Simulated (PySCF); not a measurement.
PySCF input for Ga(H)(F)2(AsH3) (AsF2GaH4), SMILES [AsH3].[F][GaH][F] (of its parts, which are bonded in the computed structure), neutral, multiplicity 1, PBE0/pcSseg-1. Coordinates come from a B3LYP-D3(BJ)/def2-SVP optimisation. The structure was generated by enumeration; whether it is a known compound was not checked.

```python
import numpy as np
from pyscf import gto, scf, dft
from pyscf.prop.nmr import rks as nmr

mol = gto.M(
    atom='''
    Ga   -1.11185716    0.33483394    0.00000000
    H    -1.47770766    1.84323899    0.00000001
    F    -1.25298036   -0.65323617    1.46270628
    F    -1.25298037   -0.65323616   -1.46270628
    As    1.56507428    0.00421711   -0.00000000
    H     2.46666029    0.43080240   -1.14051194
    H     1.91815424   -1.46560968   -0.00000001
    H     2.46666028    0.43080240    1.14051193
    ''',
    basis='pcSseg-1',
    charge=0,
    spin=0,
    max_memory=1600,
    verbose=3,
)
mf = dft.RKS(mol, xc='pbe0')
mf.grids.level = 3
mf.conv_tol = 1e-10
mf.max_cycle = 100
mf.kernel()
n = nmr.NMR(mf)
n.verbose = 2
n.max_cycle_cphf = 60
sigma = n.kernel()
print('atom   isotropic/ppm   span/ppm')
for i, s in enumerate(sigma):
    w = np.linalg.eigvalsh((s + s.T) / 2)
    print(f'{mol.atom_symbol(i):2s}{i + 1:3d} {w.mean():14.3f} {w[2] - w[0]:11.3f}')
```

Log of the run:

```
converged SCF energy = -4361.72733028054
atom   isotropic/ppm   span/ppm
Ga  1       1570.862     407.042
H   2         26.217      18.277
F   3        340.825     105.109
F   4        340.825     105.109
As  5       1792.853      56.699
H   6         27.646      19.132
H   7         27.522      18.176
H   8         27.646      19.132
```

The calculation finished and met its thresholds.
